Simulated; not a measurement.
fac-V(acnac)3 (C15H24N3O3V), relaxed as a triplet with UKS PBE-D4/def2-SVP, starting from the GFN2-xTB geometry. Force threshold 0.03 eV/Å.

Single mean-field runs in def2-SVP are fitted with def2-universal-jkfit. Another isomer (triplet) lies 0.11 eV lower at PBE0-D4/def2-TZVP; other spin states weren't run for this one.

Start:

```csv
atom,x (Å),y (Å),z (Å)
C1,0.1425,0.1402,2.7699
C2,1.0953,-0.1914,3.9041
C3,-1.2198,0.2171,3.0398
C4,-2.1701,0.6062,2.0786
C5,-3.5657,0.9436,2.5486
C6,2.2121,-1.1420,-0.6829
C7,3.6626,-1.0988,-1.1361
C8,1.7412,-2.3434,-0.1419
C9,0.4286,-2.5345,0.2911
C10,0.0249,-3.8928,0.8178
C11,0.3347,2.6231,-1.5697
C12,0.9793,3.9966,-1.6466
C13,0.0191,1.9900,-2.7814
C14,-0.6901,0.7920,-2.8624
C15,-1.0916,0.2788,-4.2261
N16,-1.8649,0.7168,0.8146
N17,-0.4784,-1.5868,0.2448
N18,-1.0473,0.1048,-1.8036
O19,0.6576,0.3764,1.6419
O20,1.5212,-0.1068,-0.8376
O21,0.0605,2.1617,-0.4409
V22,-0.2053,0.2914,-0.0481
H23,0.5683,-0.5790,4.7705
H24,1.8223,-0.9234,3.5566
H25,1.6396,0.7074,4.1912
H26,-1.5541,0.0796,4.0576
H27,-3.8124,0.4075,3.4611
H28,-4.3017,0.7004,1.7830
H29,-3.6315,2.0121,2.7559
H30,-2.6251,1.1035,0.2532
H31,3.8679,-1.9005,-1.8425
H32,3.8652,-0.1396,-1.6063
H33,4.3218,-1.2211,-0.2789
H34,2.4306,-3.1722,-0.0716
H35,0.8666,-4.5788,0.8378
H36,-0.7573,-4.3197,0.1891
H37,-0.3711,-3.7940,1.8287
H38,-1.3872,-1.9100,0.5809
H39,0.3365,4.6902,-2.1855
H40,1.1532,4.3723,-0.6411
H41,1.9280,3.9302,-2.1742
H42,0.2742,2.4991,-3.6991
H43,-0.8148,0.9735,-5.0135
H44,-2.1691,0.1161,-4.2646
H45,-0.5995,-0.6757,-4.4144
H46,-1.5968,-0.7198,-2.0479
```

```tsv
step	energy (eV)	largest force component (eV/Å)	SCF passes
1	-52190.8988	1.644	44
2	-52191.5127	0.491	29
3	-52191.5940	0.297	28
4	-52191.5961	0.325	35
5	-52191.6141	0.203	28
6	-52191.6154	0.388	32
7	-52191.6306	0.143	28
8	-52191.6320	0.519	33
9	-52191.6474	0.353	30
10	-52191.6529	0.141	29
11	-52191.6670	0.206	32
12 (rejected)	-52191.6378	0.681	30
13	-52191.6717	0.142	30
14	-52191.6759	0.121	27
15	-52191.6820	0.032	30
16 (rejected)	-52191.4544	1.118	34
17	-52191.6842	0.016	26
18	-52191.6848	0.162	26
19	-52191.6862	0.046	24
20	-52191.6869	0.018	27
21	-52191.6877	0.080	28
22	-52191.6882	0.038	21
23	-52191.6886	0.025	27
24	-52191.6889	0.009	27
```

Force components are those of the run's own axes.

End:

```xyz
46

C     0.093    0.371    3.026
C     1.011    0.231    4.217
C    -1.298    0.318    3.187
C    -2.227    0.594    2.136
C    -3.669    0.853    2.513
C     2.345   -1.344   -0.759
C     3.736   -1.301   -1.349
C     1.757   -2.578   -0.411
C     0.474   -2.718    0.173
C    -0.016   -4.102    0.545
C     0.419    2.701   -1.617
C     0.997    4.098   -1.646
C     0.013    2.074   -2.817
C    -0.655    0.828   -2.856
C    -1.203    0.332   -4.178
N    -1.842    0.683    0.872
N    -0.323   -1.675    0.417
N    -0.840    0.076   -1.771
O     0.688    0.568    1.895
O     1.775   -0.200   -0.607
O     0.293    2.172   -0.458
V    -0.007    0.271    0.080
H     0.464    0.065    5.164
H     1.711   -0.613    4.045
H     1.637    1.143    4.312
H    -1.698    0.197    4.204
H    -4.018    0.128    3.276
H    -4.341    0.789    1.634
H    -3.778    1.865    2.958
H    -2.589    0.992    0.238
H     4.180   -2.306   -1.477
H     3.705   -0.788   -2.333
H     4.396   -0.692   -0.697
H     2.341   -3.492   -0.583
H     0.731   -4.885    0.318
H    -0.952   -4.347    0.000
H    -0.250   -4.150    1.630
H    -1.210   -1.940    0.866
H     1.031    4.528   -2.664
H     0.398    4.760   -0.987
H     2.023    4.079   -1.224
H     0.131    2.627   -3.758
H    -0.972    1.020   -5.012
H    -2.306    0.214   -4.122
H    -0.780   -0.666   -4.421
H    -1.376   -0.779   -1.961
```

By distances, no bond broke or formed. The bond that changes most is N16–V22, from 1.92 to 2.04 Å (atoms count from 1).

The force fell under the threshold at step 17, but the optimiser went on and released 0.005 eV more. No frequencies were taken in this run, so the end may be a saddle point.

It took 100 s on 2 threads of AMD EPYC 7R13 on a shared host and a share (18 GiB) of an NVIDIA H100 80GB HBM3, peak host memory 0.96 GiB.
